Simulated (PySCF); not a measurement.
## From computed data to an observable: entropy of an ideal gas

B(Cl)3(OH2) (BCl₃H₂O), SMILES ClB(Cl)Cl.O (of its parts, which are bonded in the computed structure), neutral, multiplicity 1.

Coordinates come from a PBE-D3(BJ)/def2-SVP optimisation. The structure was generated by enumeration; whether it is a known compound was not checked.

PBE-D3(BJ)/def2-SVP run with PySCF gives the harmonic wavenumbers 191, 194, 209, 280, 289, 295, 424, 558, 638, 670, 911, 956, 1528, 3517, 3605 cm⁻¹ and the rotational temperatures 0.1022, 0.1016, 0.0717 K. The molar mass is 135.18 g/mol, the symmetry number 1, the spin multiplicity 1.

Problem. Work out the entropy at 298.15 K and 1 atm in the rigid-rotor, harmonic-oscillator model.

Solution. 
Translation (Sackur–Tetrode at 1 atm): S = R[1.5 ln M + 2.5 ln T − 1.16487] = 169.9 J/(mol K).
Rotation: q = (√π/σ) T^1.5/√(θA θB θC) = 334000, S = R[ln q + 3/2] = 118.2 J/(mol K).
Vibration: with u = 1.4388 ν/T, each mode gives R[u/(e^u − 1) − ln(1 − e^−u)]:
| ν (cm⁻¹) | modes | u | S (J/(mol K)) |
|---|---|---|---|
| 191 | 1 | 0.92 | 9.28 |
| 194 | 1 | 0.94 | 9.16 |
| 209 | 1 | 1.01 | 8.59 |
| 280 | 1 | 1.35 | 6.42 |
| 289 | 1 | 1.39 | 6.19 |
| 295 | 1 | 1.42 | 6.05 |
| 424 | 1 | 2.05 | 3.68 |
| 558 | 1 | 2.69 | 2.21 |
| 638 | 1 | 3.08 | 1.63 |
| 670 | 1 | 3.23 | 1.44 |
| 911 | 1 | 4.40 | 0.56 |
| 956 | 1 | 4.61 | 0.47 |
| 1528 | 1 | 7.37 | 0.04 |
The stiffer modes add less than 0.005 each. Sum 55.7 J/(mol K).
Spin: R ln 1 = 0.0 J/(mol K).
Total 343.9 J/(mol K); the program's own thermochemistry gives 343.9. Translation makes up 49 % and vibration 16 %. Anharmonicity, hindered rotation and orbital degeneracy are left out.
